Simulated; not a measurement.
# A barrier at the coupled-cluster level

Start structure (CH5ClZn, singlet), relaxed at PBE0-D4/def2-TZVP:

| atom | x (Å) | y (Å) | z (Å) |
| --- | --- | --- | --- |
| Zn1 | -1.0606 | -1.2486 | -1.2947 |
| H2 | -0.1922 | -2.4670 | -1.0228 |
| Cl3 | -2.3073 | 0.3917 | -1.7262 |
| H4 | 1.1143 | -0.3397 | 0.6492 |
| C5 | 0.7103 | 0.6617 | 0.8057 |
| H6 | -0.2855 | 0.5996 | 1.2453 |
| H7 | 1.3674 | 1.2042 | 1.4853 |
| H8 | 0.6535 | 1.1981 | -0.1418 |

The step: ZnHCl ([Cl][ZnH]) + CH₄ → CH₃ClZn ([CH3][Zn][Cl]) + H₂; bonds formed: Zn1–C5, H2–H4; bonds broken: Zn1–H2, H4–C5. Program: an electronic-structure code. Basis: def2-TZVPP and def2-QZVPP. Cores are frozen in the correlated methods. The 3s and 3p shells of Cu and Zn are frozen; filled d shells are correlated. Extrapolation: Hartree–Fock as exp(−7.88 √X), correlation as X^−2.97. Energies below are by CCSD(T) at an estimated basis limit (MP2 extrapolated from triple and quadruple zeta, plus CCSD(T) − MP2 in triple zeta).

Problem. What are the electronic barrier and the energy of the step, from the start structure to the end structure? (Judge from chemistry; the value comes from the calculation.)

Solution. The calculation gives: Barrier 2.464 eV; step energy 0.377 eV (uphill); reverse barrier, their difference, 2.087 eV. Barrier and step energy count from the start structure, the reverse barrier from the end structure.

The saddle point: One imaginary mode of 1631i cm⁻¹.
| pair | start (Å) | saddle (Å) | end (Å) |
| --- | --- | --- | --- |
| Zn1–C5 | 3.35 | 2.14 | 1.93 |
| H2–H4 | 3.00 | 1.11 | 0.75 |
| Zn1–H2 | 1.52 | 1.76 | 3.05 |
| H4–C5 | 1.09 | 1.53 | 3.82 |

Zero-point energy (harmonic, PBE0-D4): ZPE is 1.439 eV at the start and 1.327 eV at the saddle, so the barrier goes from 2.464 to 2.351 eV.

T1 diagnostic: at most 0.014.

Labels in which every atom is bracketed show which atoms are joined, not bond orders.

For scale, one of the runs: CCSD(T)/def2-TZVPP, 207 basis functions, launched by `dft run in.yaml --threads 4 --pin off --events-out ev --progress --plain --max-ram 9574MiB`. Hardware: 4 CPU threads of an Intel Xeon, shared host. Wall time 69 s; peak host memory 2.6 GiB.
